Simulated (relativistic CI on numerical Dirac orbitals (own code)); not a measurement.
**Level scheme of Fl59+**

Computed by Dirac-Coulomb-Breit CI, orbitals from a KLI potential per configuration, model QED, unscaled Slater integrals (own radial code, finite nucleus).

Configurations in the expansion (outside the closed core [Ar] 3d10): 4s2 4p6 4d10 4f9, 4s2 4p6 4d9 4f10, 4s2 4p5 4d10 4f10, 4s2 4p6 4d10 4f7 5s2, 4s 4p6 4d10 4f10, 4p6 4d10 4f11, 4p6 4d10 4f10 5s, 4p6 4d10 4f9 5s2. Levels of other configurations are missing.

The lowest level is 4s2 4p6 4d10 4f9 4I°_15/2, with 39 % of that term; Hund's rules for 4s2 4p6 4d10 4f9 give 6H° with J = 15/2, of which the calculation keeps J, while another term leads.

| No. | Configuration | Term | J | E (cm⁻¹) | % | Next component (%) |
| --- | --- | --- | --- | --- | --- | --- |
| 1 | 4s2 4p6 4d10 4f9 | 4I° | 15/2 | 0 | 39 | 25 6H° |
| 2 | 4s2 4p6 4d10 4f9 | 4F° | 9/2 | 45781 | 32 | 26 2G° |
| 3 | 4s2 4p6 4d10 4f9 | 4G° | 11/2 | 65588 | 38 | 24 2H° |
| 4 | 4s2 4p6 4d10 4f9 | 2P° | 3/2 | 83738 | 28 | 24 2D° |
| 5 | 4s2 4p6 4d10 4f9 | 2D° | 5/2 | 145095 | 29 | 23 2F° |
| 6 | 4s2 4p6 4d10 4f9 | 2F° | 7/2 | 177435 | 31 | 22 4D° |
| 7 | 4s2 4p6 4d10 4f9 | 6H° | 13/2 | 330598 | 48 | 34 4I° |
| 8 | 4s2 4p6 4d10 4f9 | 6H° | 15/2 | 338146 | 41 | 23 2L° |
| 9 | 4s2 4p6 4d10 4f9 | 6F° | 11/2 | 363451 | 37 | 32 4G° |
| 10 | 4s2 4p6 4d10 4f9 | 4F° | 7/2 | 369472 | 33 | 25 4G° |
| 11 | 4s2 4p6 4d10 4f9 | 6F° | 9/2 | 375261 | 25 | 23 4G° |
| 12 | 4s2 4p6 4d10 4f9 | 4K° | 17/2 | 376110 | 46 | 24 4L° |
| 13 | 4s2 4p6 4d10 4f9 | 4M° | 21/2 | 381143 | 50 | 41 2N° |
| 14 | 4s2 4p6 4d10 4f9 | 4L° | 19/2 | 385235 | 47 | 30 2M° |
| 15 | 4s2 4p6 4d10 4f9 | 4D° | 1/2 | 394447 | 53 | 19 6F° |
| 16 | 4s2 4p6 4d10 4f9 | 4D° | 5/2 | 402682 | 44 | 22 6F° |
| 17 | 4s2 4p6 4d10 4f9 | 4H° | 13/2 | 418568 | 33 | 26 2I° |
| 18 | 4s2 4p6 4d10 4f9 | 2I° | 11/2 | 424596 | 26 | 25 4G° |
| 19 | 4s2 4p6 4d10 4f9 | 2H° | 9/2 | 428805 | 26 | 22 4F° |
| 20 | 4s2 4p6 4d10 4f9 | 2K° | 15/2 | 440184 | 44 | 21 4I° |
| 21 | 4s2 4p6 4d10 4f9 | 4G° | 5/2 | 441650 | 26 | 18 4P° |
| 22 | 4s2 4p6 4d10 4f9 | 4P° | 3/2 | 444537 | 30 | 24 4F° |
| 23 | 4s2 4p6 4d10 4f9 | 2H° | 9/2 | 452837 | 38 | 32 2G° |
| 24 | 4s2 4p6 4d10 4f9 | 2F° | 7/2 | 454831 | 37 | 14 4D° |
| 25 | 4s2 4p6 4d10 4f9 | 2D° | 3/2 | 464025 | 38 | 22 4F° |
| 26 | 4s2 4p6 4d10 4f9 | 2F° | 5/2 | 464430 | 34 | 22 2D° |
| 27 | 4s2 4p6 4d10 4f9 | 4G° | 7/2 | 476877 | 26 | 15 6P° |
| 28 | 4s2 4p6 4d10 4f9 | 2H° | 11/2 | 478494 | 39 | 17 4I° |
| 29 | 4s2 4p6 4d10 4f9 | 2I° | 13/2 | 484610 | 41 | 17 4H° |
| 30 | 4s2 4p6 4d10 4f9 | 2L° | 17/2 | 519713 | 45 | 24 4K° |
| 31 | 4s2 4p6 4d10 4f9 | 2G° | 7/2 | 532312 | 26 | 20 2F° |
| 32 | 4s2 4p6 4d10 4f9 | 2H° | 11/2 | 536230 | 35 | 20 4H° |
| 33 | 4s2 4p6 4d10 4f9 | 2I° | 13/2 | 539191 | 30 | 28 2K° |
| 34 | 4s2 4p6 4d10 4f9 | 4G° | 9/2 | 548583 | 38 | 23 4F° |
| 35 | 4s2 4p6 4d10 4f9 | 2K° | 15/2 | 558563 | 40 | 29 4K° |
| 36 | 4s2 4p6 4d10 4f9 | 2H° | 9/2 | 567338 | 37 | 26 2G° |
| 37 | 4s2 4p6 4d10 4f9 | 4F° | 7/2 | 573101 | 29 | 21 4D° |
| 38 | 4s2 4p6 4d10 4f9 | 4D° | 5/2 | 574863 | 33 | 21 4P° |
| 39 | 4s2 4p6 4d10 4f9 | 4P° | 3/2 | 577661 | 24 | 22 4D° |
| 40 | 4s2 4p6 4d10 4f9 | 2F° | 5/2 | 583526 | 35 | 18 4F° |
| 41 | 4s2 4p6 4d10 4f9 | 2I° | 11/2 | 601031 | 30 | 26 2H° |
| 42 | 4s2 4p6 4d10 4f9 | 2I° | 13/2 | 612633 | 46 | 29 4I° |
| 43 | 4s2 4p6 4d10 4f9 | 2P° | 3/2 | 622599 | 24 | 20 2D° |
| 44 | 4s2 4p6 4d10 4f9 | 2P° | 1/2 | 641064 | 56 | 41 4D° |
| 45 | 4s2 4p6 4d10 4f9 | 2G° | 7/2 | 655211 | 47 | 22 4F° |
| 46 | 4s2 4p6 4d10 4f9 | 2H° | 9/2 | 659879 | 44 | 23 2G° |
| 47 | 4s2 4p6 4d10 4f9 | 6H° | 11/2 | 684875 | 54 | 19 4G° |
| 48 | 4s2 4p6 4d10 4f9 | 4M° | 15/2 | 704417 | 26 | 24 6H° |
| 49 | 4s2 4p6 4d10 4f9 | 6F° | 9/2 | 704852 | 37 | 23 6H° |
| 50 | 4s2 4p6 4d10 4f9 | 6H° | 13/2 | 713720 | 36 | 17 4K° |
| 51 | 4s2 4p6 4d10 4f9 | 6F° | 7/2 | 717200 | 33 | 26 2F° |
| 52 | 4s2 4p6 4d10 4f9 | 4F° | 5/2 | 724503 | 30 | 24 6F° |
| 53 | 4s2 4p6 4d10 4f9 | 4K° | 17/2 | 726199 | 43 | 41 4M° |
| 54 | 4s2 4p6 4d10 4f9 | 4M° | 19/2 | 728204 | 70 | 15 2M° |
| 55 | 4s2 4p6 4d10 4f9 | 6F° | 3/2 | 731159 | 48 | 24 2P° |
| 56 | 4s2 4p6 4d10 4f9 | 2O° | 21/2 | 751518 | 43 | 41 4M° |
| 57 | 4s2 4p6 4d10 4f9 | 4P° | 1/2 | 755350 | 71 | 20 6F° |
| 58 | 4s2 4p6 4d10 4f9 | 4K° | 15/2 | 755724 | 45 | 19 4L° |
| 59 | 4s2 4p6 4d10 4f9 | 4L° | 19/2 | 757941 | 36 | 32 2M° |
| 60 | 4s2 4p6 4d10 4f9 | 6F° | 11/2 | 762319 | 25 | 22 2H° |
| 61 | 4s2 4p6 4d10 4f9 | 4D° | 7/2 | 763350 | 28 | 28 6P° |
| 62 | 4s2 4p6 4d10 4f9 | 6P° | 5/2 | 764246 | 19 | 17 6H° |
| 63 | 4s2 4p6 4d10 4f9 | 4I° | 9/2 | 765854 | 29 | 24 4G° |
| 64 | 4s2 4p6 4d10 4f9 | 2F° | 5/2 | 767160 | 35 | 24 4G° |
| 65 | 4s2 4p6 4d10 4f9 | 4H° | 13/2 | 767716 | 26 | 24 4I° |
| 66 | 4s2 4p6 4d10 4f9 | 2L° | 17/2 | 779398 | 43 | 35 2M° |
| 67 | 4s2 4p6 4d10 4f9 | 4G° | 11/2 | 783801 | 25 | 21 4K° |
| 68 | 4s2 4p6 4d10 4f9 | 6P° | 3/2 | 788494 | 42 | 25 2D° |
| 69 | 4s2 4p6 4d10 4f9 | 2O° | 23/2 | 789167 | 100 |  |
| 70 | 4s2 4p6 4d10 4f9 | 4H° | 7/2 | 791424 | 35 | 32 4F° |

Energies count from the lowest computed level; ° marks odd parity.

The mean weight of the leading LS term, summed over parents, in these 70 levels is 38 %, and that of the leading jj configuration (from the same eigenvectors) 96 %, so jj coupling describes them better and the LS labels are nominal.

At this charge energies of transitions that change n are usually good to better than 1 %, and those within a shell (Δn = 0) to a few per cent.

LS names give the leading component of a level, which can be under half, so a name can repeat, a term be missing and a line seem to break the LS rules.

Time and hardware: the calculation behind this took 2.4 s of wall time on one thread (processor not recorded).
